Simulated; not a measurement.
Computed with an electronic-structure code on PBE0-D4/def2-TZVP structures; ΔE is electronic, products minus reactants. CCSD(T)/CBS adds triple-zeta CCSD(T) − MP2 to the extrapolated MP2 energy (def2 sets, frozen cores). Functionals use def2-TZVPP. B3LYP here is the variant with VWN-RPA as its local correlation; programs differ in this. For Ge, Se outer-core shells are correlated without core-valence functions, which leaves a few kJ/mol of doubt a bond. Scalar relativity is left out up to krypton. One conformer a species, not always the lowest.

Reaction (ligand exchange at the Si–C bond): `O[SiH2]/C=[CH]\[GeH2][OH]` + `[SiH3][SeH]` → `O[SiH2][Se][SiH3]` + `C=[CH][GeH2][OH]`

```tsv
level	ΔE (kJ/mol)	difference from CCSD(T)/CBS
PBE-D4	-71.8	0.1
r2SCAN-D4	-71.2	0.7
PBE0-D4	-73.2	-1.3
B3LYP-D4	-67.1	4.8
ωB97X-V	-68.5	3.4
ωB97M-V	-68.8	3.1
B2PLYP	-70.3	1.6
PBE	-73.0	-1.1
r2SCAN	-71.8	0.1
PBE0	-74.2	-2.3
B3LYP	-68.9	3.0
HF/def2-TZVPP	-72.6	-0.7
MP2/def2-TZVPP	-74.0	-2.1
SCS-MP2/def2-TZVPP	-71.0	0.9
CCSD/def2-TZVPP	-68.0	3.9
CCSD(T)/def2-TZVPP	-68.3	3.6
HF/def2-QZVPP	-72.4	-0.5
MP2/def2-QZVPP	-76.0	-4.1
SCS-MP2/def2-QZVPP	-72.7	-0.8
HF/CBS(def2)	-72.4	-0.5
MP2/CBS(def2)	-77.6	-5.7
CCSD/CBS(def2)	-71.6	0.3
CCSD(T)/CBS	-71.9	0
```

Largest T1 diagnostic among the species: 0.012.

CCSD(T)/CBS has its own doubt, a few kJ/mol and more with outer-core shells, so smaller differences from it don't rank the levels.

Wall times of runs on species here: CCSD(T)/def2-TZVPP single point (4 runs), 6 s to 1.8 min each. They ran on 2 to 4 threads of various AMD EPYC, Arm Neoverse and Intel Xeon processors (where recorded), plus one NVIDIA H100 GPU for one of the runs. Some shared hosts and GPUs; development build.
